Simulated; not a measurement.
Reactions of BrH$_{3}$OSn (`[OH][SnH2][Br]`).

Gas-phase electronic energies from the program, PBE0-D4/def2-TZVP geometries. CCSD(T)/CBS adds triple-zeta CCSD(T) − MP2 to the extrapolated MP2 energy (def2 sets, frozen cores). This one scheme is used for every species, atoms too. DFT in def2-TZVPP. Open shells (•) are unrestricted, without spin–orbit coupling. Spin–orbit coupling would lower the free atoms: clearly for Br. def2 core potentials past Kr. Bonds to Br, Sn are less sure, by a few kJ/mol each and by 10 to 20 or more in all where they break to atoms, as the def2 sets lack core-valence functions. Scalar relativity is left out up to krypton. Each species was taken in one conformer, which may not be the lowest.

```
                                                  reaction  ωB97M-V (kJ/mol)  CCSD(T)/CBS(def2) (kJ/mol)
     `[OH][SnH2][Br]` + `NC=O` → `O=C[NH][SnH2][OH]` + HBr                78                          74
                    `[OH][SnH2][Br]` → Br• + `[OH][SnH2]`•               349                         375
                `[OH][SnH2][Br]` + H₂ → `[Br][SnH3]` + H₂O                 1                           5
`[OH][SnH2][Br]` + `O[SiH3]` → `[OH][SnH2][O][SiH3]` + HBr                65                          62
          `[OH][SnH2][Br]` + NH₃ → `[NH2][SnH2][Br]` + H₂O                28                          25
                `[OH][SnH2][Br]` + H₂ → `[OH][SnH3]` + HBr                93                         100
```

Largest T1 diagnostic: 0.017, for `[OH][SnH2]`•.

Wall-clock times of runs on species here (2 to 10 atoms): PBE0-D4/def2-TZVPP single point (13 runs), 0.05 to 3.1 s each; PBE0-D4/def2-TZVP vibrational analysis (12 runs), 0.15 s to 1.9 min each. They ran on 2 to 4 threads of various AMD EPYC, Arm Neoverse and Intel Xeon processors (where recorded). Some hosts were shared with other jobs. The program was a development build.
